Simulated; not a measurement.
Species: Ga3+. Configuration: [Ne] 3s2 3p5 3d10 4d1 (not the ground configuration).

Method: scalar-relativistic Kohn-Sham, LDA (Slater exchange, VWN5 correlation), spin-polarised, spherical densities, finite nucleus; open shells are filled with parallel spins first; Fermi nuclear charge, rms radius 3.9973 fm; computed with a radial shooting solver on a logarithmic mesh with Libxc functionals.

Energy parts (hartree):
| part | energy |
|---|---|
| total | -1934.48007 |
| kinetic | 1966.68519 |
| electron-nucleus | -4616.74661 |
| Hartree | 786.59598 |
| exchange-correlation | -71.01462 |

Orbitals (lengths in bohr, moments of r in powers of bohr):
| orbital | occ. | eigenvalue (hartree) | <1/r> | <r> |
|---|---|---|---|---|
| 1s up | 1 | -377.2685 | 31.26 | 0.04867 |
| 1s down | 1 | -377.2423 | 31.26 | 0.04866 |
| 2s up | 1 | -48.18057 | 6.837 | 0.2181 |
| 2s down | 1 | -48.15640 | 6.837 | 0.2181 |
| 2p up | 3 | -42.25451 | 6.715 | 0.1908 |
| 2p down | 3 | -42.22439 | 6.715 | 0.1907 |
| 3s up | 1 | -7.23738 | 2.201 | 0.6475 |
| 3s down | 1 | -7.17768 | 2.197 | 0.6485 |
| 3p up | 3 | -5.43539 | 2.056 | 0.6699 |
| 3p down | 2 | -5.37725 | 2.052 | 0.6714 |
| 3d up | 5 | -2.47193 | 1.737 | 0.7439 |
| 3d down | 5 | -2.42131 | 1.731 | 0.7473 |
| 4s up | 0 | -1.58702 | 0.7130 | 1.857 |
| 4s down | 0 | -1.54690 | 0.7202 | 1.844 |
| 4p up | 0 | -1.21059 | 0.6123 | 2.137 |
| 4p down | 0 | -1.16483 | 0.6192 | 2.124 |
| 4d up | 1 | -0.71187 | 0.4398 | 2.958 |
| 4d down | 0 | -0.66336 | 0.4345 | 3.016 |
| 4f up | 0 | -0.39924 | 0.2654 | 4.288 |
| 4f down | 0 | -0.36810 | 0.2492 | 4.585 |
| 5d up | 0 | -0.35202 | 0.2409 | 5.813 |
| 5d down | 0 | -0.33880 | 0.2341 | 6.008 |

The highest occupied level is 4d up at -19.371 eV. The configuration is held as typed, so some empty levels lie below it. Spin moment in Bohr magnetons: 2.

Run on one thread of a shared host, so times are rough (AMD EPYC 7R43 64-Core Processor): 0.17 s of CPU time, 0.17 s wall, 16 iterations on 2213 mesh points.
